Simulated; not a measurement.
Z-matrix (Å, degrees):
```
Al
Si 1 2.729
B 1 2.165 2 42.9
H 1 1.968 2 67.3 3 30.7
H 1 1.589 2 98.3 3 131.3
H 1 1.585 2 138.4 3 -69.5
C 2 1.874 1 125.9 3 106.0
Si 2 2.337 1 92.3 3 -132.1
H 3 1.193 1 112.5 2 -126.9
H 7 1.092 2 111.7 1 59.5
H 7 1.093 2 109.9 1 178.8
H 7 1.091 2 110.3 1 -61.8
H 8 1.488 2 111.6 1 -66.7
H 8 1.484 2 110.6 1 55.8
H 8 1.491 2 108.1 1 175.1
```

The species carries charge 0 and has multiplicity 1. The bonds changed during the relaxation, so this is another structure than the one it started from.

(1) List the ωB97M-V/def2-TZVPP orbital energies in eV. (Estimate.)

Answers

(1) Computed: Occupied: -1806.98, -1806.85, -1532.22, -281.49, -187.28, -148.09, -147.99, -116.81, -102.21, -102.20, -102.19, -102.16, -102.07, -102.02, -76.46, -76.31, -76.26, -22.75, -18.97, -17.77, -15.13, -14.37, -14.29, -13.65, -12.59, -12.28, -12.21, -11.29, -10.59, -10.17, -8.59. Lowest empty: -0.20, 0.65, 1.60, 1.99, 2.26, 2.51, 2.80, 2.99.

Wall-clock time of a run on this molecule (15 atoms): wB97M-V/def2-TZVPP single point, 18 s. It ran on 4 threads of Arm Neoverse V2. The host was shared, so the time is rough. The program was a development build.
